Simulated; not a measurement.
Results of a calculation; reference values are marked as such.
Species: Ar XIII. Configuration: [He] 2s2 2p1.75 3s0.25 (fractional occupations, a model configuration). Code: a radial shooting solver on a logarithmic mesh with Libxc functionals. Model: non-relativistic Kohn-Sham, BLYP, spin-polarised, spherical densities, point nucleus; open shells are filled with parallel spins first.

Unscreened Slater integrals over Kohn-Sham orbitals (hartree). They are taken over the spin-up orbitals.

| integral | value |
|---|---|
| F0(3s,3s) | 0.97836 |
| F0(3s,2p) | 1.2791 |
| G1(3s,2p) | 0.13217 |
| F0(3s,2s) | 1.2512 |
| G0(3s,2s) | 0.10437 |
| F0(3s,1s) | 1.4563 |
| G0(3s,1s) | 0.071487 |
| F0(2p,2p) | 2.7892 |
| F2(2p,2p) | 1.3313 |
| F0(2p,2s) | 2.5553 |
| G1(2p,2s) | 1.4619 |
| F0(2p,1s) | 3.7898 |
| G1(2p,1s) | 0.66743 |
| F0(2s,2s) | 2.4062 |
| F0(2s,1s) | 3.3694 |
| G0(2s,1s) | 0.32158 |
| F0(1s,1s) | 10.945 |

Derived for the open shells (J is the average intra-shell exchange parameter used in DFT+U). 2p: J = F2/5 = 0.2663 hartree.

The run behind this took 0.1 s on one thread (processor not recorded).
